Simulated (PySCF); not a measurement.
Compound: C10H15N.
SMILES: `CCN(C)c1ccc(C)cc1`

Torsions of this conformer, `[CH3:1][CH2:2][N:3]([CH3:4])[c:5]1[cH:6][cH:7][c:8]([CH3:9])[cH:10][cH:11]1`: C1–C2–N3–C4 88°, C2–N3–C5–C6 -3°.

The closed-shell ground state was solved at several levels (PySCF, density fitting, gas phase, non-relativistic). One conformer (not necessarily the lowest) at the PBE0-D3(BJ)/def2-SVP geometry, without solvent, vibrations or thermal averaging.

```json
{"level": "HF/pcSseg-1", "basis functions": "262", "total energy (Eh)": "-441.7716", "HOMO (eV)": "-7.27", "LUMO (eV)": "3.60", "gap (eV)": "10.87", "dipole (D)": "1.50"}
{"level": "CAM-B3LYP/def2-SVPD", "basis functions": "340", "total energy (Eh)": "-444.2893", "HOMO (eV)": "-6.45", "LUMO (eV)": "1.06", "gap (eV)": "7.51", "dipole (D)": "1.71"}
{"level": "B3LYP/pcJ-1", "basis functions": "447", "total energy (Eh)": "-444.8722", "HOMO (eV)": "-5.08", "LUMO (eV)": "-0.08", "gap (eV)": "5.00", "dipole (D)": "1.80"}
```

Problem. Estimate the row for PBE0/pcSseg-1, a basis of 262 functions; the other rows only guide the guess.

Solution. Total energy -444.2520 Eh, HOMO -5.28 eV, LUMO 0.10 eV, gap 5.38 eV, dipole 1.81 D.

Problem. Over all these levels, which gives the widest orbital gap and which the narrowest?

Solution. HF/pcSseg-1 (Hartree–Fock, all exact exchange) has the widest, 10.87 eV, and B3LYP/pcJ-1 (global hybrid, 20 % exact exchange) the narrowest, 5.00 eV. Functional and basis both differ between the two, so the spread mixes both effects.

Problem. How far do the dipole and the HOMO energy spread over the levels?

Solution. The dipole runs from 1.50 to 1.81 D (mean 1.71 D) and the HOMO from -7.27 to -5.08 eV.

Wall time of the runs with 26 atoms in the input: HF/pcSseg-1 NMR shielding, 50 s; PBE0/pcSseg-1 NMR shielding, 82 s; TDDFT CAM-B3LYP/def2-SVPD, 3.3 min; B3LYP/pcJ-1 indirect spin-spin coupling, 4.2 min. They ran on 2 threads of AMD EPYC. Each time covers all that its run computed. The hosts were shared with other jobs, which can slow a run.
